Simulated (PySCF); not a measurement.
In(Cp) (C5H5In), SMILES [In+].c1cc[cH-]c1 (of its parts, which are bonded in the computed structure), neutral, multiplicity 1.

Coordinates come from a B3LYP-D3(BJ)/def2-SVP optimisation. The isomer is the one that the SMILES or the coordinates give; other isomers of the formula were not compared. The def2 effective core potentials stand for the cores of In; spin–orbit coupling is left out.

These are PySCF 2.14.0 with B3LYP-D3(BJ)/def2-SVP values and carry that method's errors.

Frequencies are harmonic and unscaled.

Modes within 1.5 cm⁻¹ of each other (mostly degenerate sets) share a row, with their intensities summed.

**Question.** Give all harmonic wavenumbers and intensities. (An estimate is asked for; the answer gives what the named calculation found.)

**Answer.** 
```csv
mode,ν (cm⁻¹),IR (km/mol),moving atoms (share of kinetic energy)
1–2,162,9.4,"C 76 %, H 17 %"
3,297,31.9,"C 56 %, In 36 %"
4–5,606,0.0,"C 83 %, H 17 %"
6–7,778,2.3,"H 79 %, C 21 %"
8,782,176.4,"H 89 %, C 11 %"
9–10,843,0.0,"C 85 %, H 15 %"
11–12,894,0.0,"H 83 %, C 17 %"
13–14,1018,25.2,"H 69 %, C 31 %"
15–16,1062,0.0,"H 82 %, C 18 %"
17,1140,8.4,"C 90 %, H 10 %"
18,1277,0.0,"H 77 %, C 23 %"
19–20,1389,0.0,"C 88 %, H 12 %"
21–22,1465,10.7,"C 68 %, H 32 %"
23–24,3212,0.0,"H 92 %, C 8 %"
25–26,3228,12.3,"H 91 %, C 9 %"
27,3240,8.8,"H 90 %, C 10 %"
```
